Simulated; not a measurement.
Ta LXXII, 2 electrons, occupied as 1s1 2p1 (not the ground configuration). Method: scalar-relativistic Kohn-Sham, TASK exchange with Perdew-Wang LDA correlation, spin-polarised, spherical densities, finite nucleus; open shells are filled with parallel spins first (spin-orbit coupling, left out, can overturn this in heavy ions); meta-GGA in the generalised Kohn-Sham scheme; Fermi nuclear charge, rms radius 5.3507 fm; computed with a radial shooting solver on a logarithmic mesh with Libxc functionals.

Unscreened Slater integrals over Kohn-Sham orbitals (hartree). They are taken over the spin-up orbitals.

F0(2p,2p): 13.890
F2(2p,2p): 6.6163
F0(2p,1s): 18.797
G1(2p,1s): 3.8385
F0(1s,1s): 51.400

Derived for the open shells (J is the average intra-shell exchange parameter used in DFT+U). 2p: J = F2/5 = 1.323 hartree.

Timing: the run behind this took 0.07 s of wall time on one thread of Arm Neoverse N1. The host was shared with other jobs.
